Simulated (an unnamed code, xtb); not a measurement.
## C2H11NSi2: 5 structures ranked

5 gas-phase structures of C2H11NSi2, from a drawn sample of its isomers (lower ones may exist). Each was relaxed with GFN2-xTB; where two conformers were screened, the lower at r2SCAN-D4/def2-SVP is listed:

A. `C[SiH2]N[SiH2]C`, a singlet
B. `CC[SiH2]N[SiH3]`, a singlet
C. `C[SiH2]CN[SiH3]`, a singlet
D. `CN(C)[SiH2][SiH3]`, a singlet
E. `N[SiH2]CC[SiH3]`, a singlet

**Question.** Make a reasoned guess at their ranking by r2SCAN-D4/def2-SVP single-point energy.

**Answer.** Calculated order at r2SCAN-D4/def2-SVP: A (0.0), B (12.3), E (27.5), C (33.7), D (44.9) kcal/mol.

Energies above the lowest of each column, in kcal/mol; the last columns are at PBE-D3(BJ)/def2-SVP geometries and were run for some of them only (a dash: not run or not comparable):

| structure | GFN2-xTB | HF/STO-3G | r2SCAN-D4/def2-SVP | PBE-D3(BJ)/def2-SVP | CCSD(T)/def2-SVP + ΔMP2/def2-TZVPP |
| --- | --- | --- | --- | --- | --- |
| A | 3.3 | 0.0 | 0.0 | 0.0 | 0.0 |
| B | 0.0 | 12.8 | 12.3 | 11.4 | 12.9 |
| E | 24.1 | 28.0 | 27.5 | – | – |
| C | 22.1 | 28.0 | 33.7 | – | – |
| D | 22.2 | 34.9 | 44.9 | – | – |

CCSD(T)/def2-SVP + ΔMP2/def2-TZVPP puts A lowest of those it was run on; GFN2-xTB picks B. Some further structures that were screened fall inside this span and aren't listed. Flexible structures stand in one conformer each, not always the lowest. Frequencies (GFN2-xTB) were run for A, B alone. The ΔMP2 step shifts differences by up to 3.1 kcal/mol, which makes them less sure. ΔMP2 is the change of the MP2 energy from the smaller to the larger basis.

Over these structures GFN2-xTB departs from r2SCAN-D4/def2-SVP by 7.5 kcal/mol on average once a common shift is removed. The r2SCAN-D4/def2-SVP energy: about 1.9 s on a shared host (unnamed code).

Hardware for the timed runs behind this: 4 threads of Arm Neoverse V1. The machines were shared with other jobs. The unnamed code was a development build.
